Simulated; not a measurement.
Reactions of `N[SiH](N)Cl`.

Isolated molecules relaxed with PBE0-D4/def2-TZVP; ΔE leaves out vibrations. CCSD(T)/CBS is the MP2 limit (def2-TZVPP, def2-QZVPP) plus CCSD(T) − MP2 in def2-TZVPP, frozen cores. This one scheme is used for every species. Functionals use def2-TZVPP. No spin–orbit coupling; open shells (•) take unrestricted orbitals. For Br, Ge outer-core shells are correlated without core-valence functions, which leaves a few kJ/mol of doubt a bond. Scalar relativity is left out up to krypton. One conformer a species, not always the lowest.

| reaction | r2SCAN-D4 (kJ/mol) | PBE-D4 (kJ/mol) | ωB97X-V (kJ/mol) | B2PLYP (kJ/mol) | CCSD(T)/CBS(def2) (kJ/mol) |
| --- | --- | --- | --- | --- | --- |
| `N[SiH](N)Cl` + CH₃NH₂ → `NC[SiH](N)N` + HCl | 133 | 125 | 132 | 136 | 131 |
| `N[SiH](N)Cl` + `N[SiH](O)O` → `N[Si@H](Cl)O[Si@@H](N)O` + NH₃ | -61 | -55 | -60 | -59 | -62 |
| `N[SiH](N)Cl` + `C=N` → `C=N[SiH](N)Cl` + NH₃ | 17 | 15 | 19 | 19 | 18 |
| `N[SiH](N)Cl` + CH₃SH → `CS[SiH](N)Cl` + NH₃ | 2 | -5 | 6 | 10 | 3 |
| `N[SiH](N)Cl` + HBr → `N[SiH](Cl)Br` + NH₃ | -28 | -32 | -25 | -25 | -28 |
| `N[SiH](N)Cl` + GeH₄ → `N[SiH](N)[GeH3]` + HCl | 112 | 99 | 114 | 115 | 110 |
| `N[SiH](N)Cl` + `[CH3]`• → `[NH][SiH](N)Cl`• + CH₄ | 32 | 24 | 28 | 32 | 39 |
| `N[SiH](N)Cl` + H–F → `N[SiH](F)Cl` + NH₃ | -85 | -78 | -84 | -87 | -79 |
| `N[SiH](N)Cl` + `[NH2][GeH2][OH]` → `[NH2][GeH2][O][SiH](N)Cl` + NH₃ | -73 | -68 | -73 | -70 | -73 |

Largest T1 diagnostic: 0.012, for `[NH][SiH](N)Cl`•.

Wall times of runs on species here (2 to 14 atoms): PBE-D4/def2-TZVPP single point (22 runs), 0.2 to 6.5 s each on 2 to 4 threads, plus one NVIDIA H100 GPU for 2 of the runs; PBE0-D4/def2-TZVP vibrational analysis (19 runs), 1.2 s to 3.5 min each on 2 to 4 threads. They ran on various AMD EPYC, Arm Neoverse and Intel Xeon processors (where recorded). Some hosts and some GPUs were shared with other jobs. The program was a development build.
